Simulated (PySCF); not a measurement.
Constitutional and geometric isomers with formula H6O2Si3. Isolated molecules, 0 K electronic values unless said otherwise. One relaxed conformer stands for each flexible species; it need not be the lowest. Strings in code marks are SMILES.

Level of theory: PySCF 2.14.0 with PBE-D3(BJ)/def2-TZVP // B3LYP-D3(BJ)/def2-TZVP. All candidates: neutral, multiplicity 1. Excitations are Tamm–Dancoff values on a coarser integration grid. The basis has no diffuse functions, so Rydberg states are missing or too high.

- T1 excitation (TDA) = 4.63 eV
- brightest of the four lowest singlets (TDA) = 5.29 eV
- HOMO = -6.90 eV

### Question
Say which member has these values.
A. `O=[Si](O)[SiH2][SiH3]` (Si–Si–O–H torsion -178°, O–Si–Si–Si torsion -108°)
B. `O=[SiH]O[SiH2][SiH3]` (O–Si–O–Si torsion 0°, Si–O–Si–Si torsion 0°)
C. `O[SiH]1[SiH2]O[SiH2]1` (H–O–Si–Si torsion 44°)
D. `O[Si@@H]1O[SiH2][SiH2]1` (H–O–Si–Si torsion 179°)

### Answer
B, `O=[SiH]O[SiH2][SiH3]` (O–Si–O–Si torsion 0°, Si–O–Si–Si torsion 0°). The others give `O=[Si](O)[SiH2][SiH3]` (Si–Si–O–H torsion -178°, O–Si–Si–Si torsion -108°): 3.83 eV, 5.42 eV, -6.49 eV; `O[SiH]1[SiH2]O[SiH2]1` (H–O–Si–Si torsion 44°): 3.63 eV, 4.75 eV, -5.95 eV; `O[Si@@H]1O[SiH2][SiH2]1` (H–O–Si–Si torsion 179°): 4.45 eV, 5.39 eV, -6.28 eV
